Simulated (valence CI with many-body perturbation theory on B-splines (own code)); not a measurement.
**Hyperfine factors and g values of Cf75+**

Calculated by relativistic CI+MBPT: five valence electrons over a frozen Dirac-Fock core [Ar], a basis of 7 s, 7 p, 8 d, 6 f, 4 g, 1 h functions for each j, with the one-electron correlation potential Σ1 (screened to all orders), the two-electron term Σ2, the three-electron term Σ3, Breit, model QED; selected single and double excitations, second order for the rest (own B-spline code, finite nucleus).

The last digits are not significant, and no measured levels were compared; by estimate large intervals hold to a few tenths of a per cent, small ones and those within an open d or f shell to about a per cent. The list stops below the first excitations out of the core. Only levels of the ground parity were solved; by the run's estimate the other parity begins above the list, which can be wrong where configurations are misplaced.

A/g_I is the dipole constant over the nuclear g factor μ/I (μ in nuclear magnetons, uniformly magnetised nucleus), B/Q the quadrupole constant per barn. Both hold the static response of the core; the bare values leave it out. Large factors of s and p1/2 electrons are usually good to 5 to 10 %; those of open d and f shells near neutrality can be off by tens of per cent, and small factors of p3/2, d and f electrons come from cancelling terms and can be off by a factor of two or in sign, in half-filled shells by more. B is blank for J = 1/2, where it vanishes, and for nearly pure S terms. Energies count from the lowest level.

Levels are named by their leading jj configuration (3d3/2^4 stands for four electrons in 3d with j = 3/2), which in mixed levels can hold well under half, so a name can repeat and another be missing. Letters in brackets count levels of one name in rising energy.

| Level | E (cm⁻¹) | g | A/g_I (MHz) | A/g_I bare | B/Q (MHz/b) | B/Q bare |
| --- | --- | --- | --- | --- | --- | --- |
| (3d3/2^4 3d5/2) J=5/2 | 0 | 1.205 | 103000 | 106000 | 215000 | 214000 |
| (3d3/2^3 3d5/2^2) J=5/2 [a] | 2015700 | 1.297 | 57700 | 60800 | 66100 | 65700 |
| (3d3/2^3 3d5/2^2) J=11/2 | 2130700 | 1.075 | 156000 | 158000 | -31400 | -32500 |
| (3d3/2^3 3d5/2^2) J=7/2 [a] | 2132900 | 1.152 | 117000 | 119000 | 223000 | 223000 |
| (3d3/2^3 3d5/2^2) J=3/2 [a] | 2168100 | 1.089 | 159000 | 161000 | 185000 | 186000 |
| (3d3/2^3 3d5/2^2) J=9/2 | 2212100 | 1.113 | 138000 | 139000 | 235000 | 235000 |
| (3d3/2^3 3d5/2^2) J=5/2 [b] | 2268500 | 1.108 | 141000 | 143000 | -26300 | -26100 |
| (3d3/2^3 3d5/2^2) J=7/2 [b] | 2313200 | 1.046 | 171000 | 172000 | -254000 | -255000 |
| (3d3/2^3 3d5/2^2) J=1/2 | 2342300 | 1.674 | -89400 | -83200 |  |  |
| (3d3/2^3 3d5/2^2) J=3/2 [b] | 2554600 | 0.804 | 274000 | 274000 | -263000 | -264000 |

Timing: the calculation behind this took 82 s of wall time on one thread of Arm Neoverse V1. The host was shared with other jobs, which can slow a run.
